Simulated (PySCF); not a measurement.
Isomers of C6H11NSi2, one GFN2-xTB conformer each. Single-point energies are computed at PBE0/pcSseg-1 (PySCF, gas phase, no added dispersion term), electronic only.

Question: Rank them by PBE0/pcSseg-1 energy, lowest first (kJ/mol).
A. `[cH:1]1[cH:2][cH:3][n:4]([CH:5]2[SiH2:6][CH2:7][SiH2:8]2)[cH:9]1` with C3–N4–C5–Si6 -54°
B. `[SiH3:1]/[CH:2]=[CH:3]/[SiH2:4][n:5]1[cH:6][cH:7][cH:8][cH:9]1` with C2–C3–Si4–N5 -124°, C3–Si4–N5–C6 -158°
C. `[N:1]#[C:2][CH2:3][C:4]1=[C:5]([CH2:6][SiH3:7])[CH2:8][SiH2:9]1` with C2–C3–C4–C5 60°, C4–C5–C6–Si7 90°
D. `[NH2:1][Si@@H:2]([SiH3:3])[c:4]1[cH:5][cH:6][cH:7][cH:8][cH:9]1` with H–N1–Si2–Si3 53° and -169°, N1–Si2–C4–C5 -38°
E. `[N:1]#[C:2][Si@H:3](/[CH:4]=[CH:5]\[SiH3:6])[CH:7]1[CH2:8][CH2:9]1` with C2–Si3–C4–C5 150°, C2–Si3–C7–C8 153°
F. `[SiH3:1][NH:2][SiH2:3][c:4]1[cH:5][cH:6][cH:7][cH:8][cH:9]1` with Si1–N2–Si3–C4 -170°, N2–Si3–C4–C5 -143°
G. `[SiH3]N([SiH3])C=C1C=CC=C1`

Answer: F (0.0), D (39.8), B (159.9), A (169.3), G (177.6), C (259.0), E (267.9).

As drawn, the lowest has an aromatic ring and an N–H bond, which the highest lacks; the highest has a three-membered ring, a C≡N group and a C=C bond outside aromatic rings, which the lowest lacks. Neighbours about 10 kJ/mol apart or less ([SiH3]/C=C/[SiH2]n1cccc1 and c1ccn(C2[SiH2]C[SiH2]2)c1; c1ccn(C2[SiH2]C[SiH2]2)c1 and [SiH3]N([SiH3])C=C1C=CC=C1; N#CCC1=C(C[SiH3])C[SiH2]1 and N#C[Si@H](/C=C\[SiH3])C1CC1) can change places with a better method, another conformer or zero-point energy. GFN2-xTB itself gives, in the same order: 0.0, 121.1, 133.2, 174.8, 61.0, 299.1, 406.8. Both levels put the same isomer lowest; measured from each level's own lowest isomer, the values differ by up to 138.9 kJ/mol (N#C[Si@H](/C=C\[SiH3])C1CC1: 406.8 against 267.9).

Q: Which frontier levels, dipoles and rotational constants go with these structures?

A: 
```csv
SMILES,"HOMO (eV, PBE0/pcSseg-1)",LUMO (eV),dipole (D),"A, B, C (MHz)"
[SiH3]N[SiH2]c1ccccc1,-7.31,-0.67,1.27,"3530, 512.9, 462.1"
N[Si@@H]([SiH3])c1ccccc1,-7.13,-0.71,1.25,"2154, 655.4, 617.8"
[SiH3]/C=C/[SiH2]n1cccc1,-6.16,-1.16,1.82,"3023, 476.6, 421.4"
c1ccn(C2[SiH2]C[SiH2]2)c1,-5.95,-0.38,2.52,"2477, 761.7, 703.1"
[SiH3]N([SiH3])C=C1C=CC=C1,-5.84,-1.22,3.35,"2517, 663.6, 532.7"
N#CCC1=C(C[SiH3])C[SiH2]1,-7.25,-0.43,3.57,"1152, 989.0, 617.9"
N#C[Si@H](/C=C\[SiH3])C1CC1,-8.38,-1.57,4.27,"1390, 781.0, 576.5"
```

Timing: 7 timed runs behind this (PBE0/pcSseg-1 NMR shielding; inputs of 20 atoms) took 47 s to 3.8 min of wall time each (median 87 s), on one thread of various Arm Neoverse and Intel Xeon processors (where recorded). Some hosts were shared with other jobs, which can slow a run.
